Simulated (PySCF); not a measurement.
Two-component Hartree-Fock for Pu(64+) (plutonium, charge +64)

Start: [Ar] 3d10 4s2. Calculated with PySCF 2.14 in an uncontracted even-tempered set (15 s from 12 bohr⁻², ratio 2.8; 13 p from 16 bohr⁻², ratio 2.8; 8 d from 28 bohr⁻², ratio 2.8; 4 f from 61 bohr⁻², ratio 3): generalised Hartree-Fock with the X2C-1e Hamiltonian and a Gaussian nucleus; one run each with spin-orbit coupling (SO) switched off, then screened by Boettger's factors.

| spinor shell | electrons | ε, spin-free (eV) | ε, screened SO (eV) | weight of nominal j (screened SO) | rms radius, screened SO (bohr) |
| --- | --- | --- | --- | --- | --- |
| 1s1/2 | 2 | -126678.9 | -126594.3 | 1.000 | 0.0148 |
| 2s1/2 | 2 | -27307.0 | -27281.6 | 1.000 | 0.0597 |
| 2p1/2 | 2 | -23288.4 | -26462.8 | 1.000 | 0.0499 |
| 2p3/2 | 4 | -23288.4 | -22181.4 | 1.000 | 0.0597 |
| 3s1/2 | 2 | -9790.3 | -9783.3 | 1.000 | 0.151 |
| 3p1/2 | 2 | -8652.3 | -9424.5 | 1.000 | 0.143 |
| 3p3/2 | 4 | -8652.3 | -8375.8 | 1.000 | 0.160 |
| 3d3/2 | 4 | -7716.1 | -7843.3 | 1.000 | 0.138 |
| 3d5/2 | 6 | -7716.1 | -7630.0 | 1.000 | 0.143 |
| 4s1/2 | 2 | -4779.9 | -4778.4 | 1.000 | 0.310 |

```json
{"quantity": "E (hartree)", "spin-free": "-25937.12910", "screened SO": "-26030.64065"}
{"quantity": "M_J", "spin-free": "0", "screened SO": "0"}
{"quantity": "⟨J²⟩", "spin-free": "0.000", "screened SO": "0.000"}
{"quantity": "⟨L²⟩", "spin-free": "0.000", "screened SO": "0.188"}
{"quantity": "⟨S²⟩", "spin-free": "0.000", "screened SO": "0.188"}
```

Breit and QED terms are absent; they matter most for the inner s and p1/2 levels.

Densities and radii are taken from the X2C orbitals without a picture-change correction, which distorts them close to the nucleus.

Without spin-orbit coupling the j labels of p, d and f shells carry no meaning; the spin-free column gives the mean over the occupied spinors of each nl shell.
